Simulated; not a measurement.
Reaction (SMILES): [CH3][Ge]([CH3])([F])[F] → [CH2][Ge]([CH3])([F])[F] + H atom (the C-H bond at the site shown breaks; other sites are not compared here)
Structures are relaxed separately at B3LYP-D3(BJ)/def2-TZVP, one conformer each, not searched for the lowest.

Wanted: bond dissociation energy (electronic energy difference), in kcal/mol. Cores are frozen in the correlated levels unless marked. UHF or UKS for open shells. Spin-orbit coupling is left out. Frozen are the shells of the preceding noble gas and the d and f shells that filled before the atom's block. Non-relativistic. CBS(X,Y): correlation extrapolated as X^-3; Hartree-Fock from the larger set.

CCSD(T)/CBS(cc-pVTZ,cc-pVQZ) gives 110.9 kcal/mol.

Question: Another calculation gave 108.6 kcal/mol. Which level was it?
A. r2SCAN0/def2-TZVPD
B. SVWN5/def2-TZVPD
C. B2PLYP/def2-TZVPD

Answer: C, B2PLYP/def2-TZVPD. The others give 105.9 (r2SCAN0), 121.1 (SVWN5) kcal/mol.
